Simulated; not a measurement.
Isomers of C₁₃H₂₀ClMoO₂P (singlet), relaxed with PBE-D4/def2-SVP; total energies from the program at PBE0-D4/def2-TZVP.

| isomer | description | energy (Eh) |
| --- | --- | --- |
| A | trans-MoCpCl(CO)2(PEt3) (C₁₃H₂₀ClMoO₂P) | -1527.04734 |
| B | cis-MoCpCl(PEt3)(CO)2 (C13H20ClMoO2P) | -1527.05404 |

In the def2 sets Mo takes a core potential; there is no spin–orbit coupling. Single mean-field runs in def2-TZVP are fitted with def2-universal-jkfit.

**Question.** Work out the relative energies (1 Eh = 2625.5 kJ/mol) and the Boltzmann populations at 800 K from electronic energies alone (R = 8.314 J/mol/K).

**Answer.** ΔE: A 17.6, B 0.0 kJ/mol. RT = 6.65 kJ/mol. Factors exp(−ΔE/RT): A 0.0709, B 1; sum 1.071. Populations: A 6.6 %, B 93.4 %. Zero-point energy, vibrational entropy and symmetry numbers are left out and can shift these; an error of 4 kJ/mol changes a ratio by a factor of 1.8. Over the other density-functional and correlated levels in def2 sets, the gap between B and A ranges from 15 to 36 kJ/mol.

Of two timed runs behind this (PBE0-D4/def2-TZVP single point; inputs of 38 atoms), the shorter took 4.3 s of wall time and the longer 7.5 s, on one NVIDIA H100 GPU, with 2 threads of AMD EPYC 7R13. The hosts and some GPUs were shared, and the program was a development build.
